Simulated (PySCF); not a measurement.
Bonds: Os1-C2, Os1-C3, Os1-C4, Os1-C5, Os1-C6, Os1-C12, Os1-C14, Os1-P16, C2-C3, C2-C6, C3-C4, C4-C5, C5-C6, C12-O13, C14-O15. C2 carries H7; C3 carries H8; C4 carries H9; C5 carries H10; C6 carries H11; P16 carries H17, H18.

Geometry: PBE0-D3(BJ)/def2-SVP; GIAO absolute shieldings from PySCF 2.14, gas phase, scalar relativity only through the core potential, averaged over equivalent atoms.

At KT2/pcSseg-1 (def2-TZVP on Os) (252 basis functions, 3.7 min wall time on 1 thread of an Intel Xeon, shared host):
| atoms | σ (ppm) |
| --- | --- |
| C12/C14 | -12.6 |
| C2/C3/C4/C5/C6 | 99.2 |
| H7/H8/H9/H10/H11 | 26.28 |
| H17/H18 | 29.55 |
| O13/O15 | -34.7 |
| P16 | 575.0 |

Task: Estimate the result of repeating the calculation with PBE0/pcSseg-1 (def2-TZVP on Os).

Result: 
| atoms | σ at PBE0/pcSseg-1 (def2-TZVP on Os) | change |
| --- | --- | --- |
| C12/C14 | -34.1 | -21.5 |
| C2/C3/C4/C5/C6 | 94.0 | -5.2 |
| H7/H8/H9/H10/H11 | 26.28 | +0.00 |
| H17/H18 | 29.79 | +0.24 |
| O13/O15 | -49.7 | -15.0 |
| P16 | 576.5 | +1.5 |

The largest change is at C12/C14 (carbon bonded to O, Os). Cost: 252 basis functions, 3.5 min wall time on 1 thread of an Intel Xeon, shared host.

Os is described by an effective core potential, so it has no shielding of its own here; spin–orbit effects on the atoms bonded to it, which can be large, are absent, and the values of these neighbours are rough. The averaged C atoms aren't alike in the static structure (σ from 80 to 109 ppm); the average presumes fast exchange among these sites.
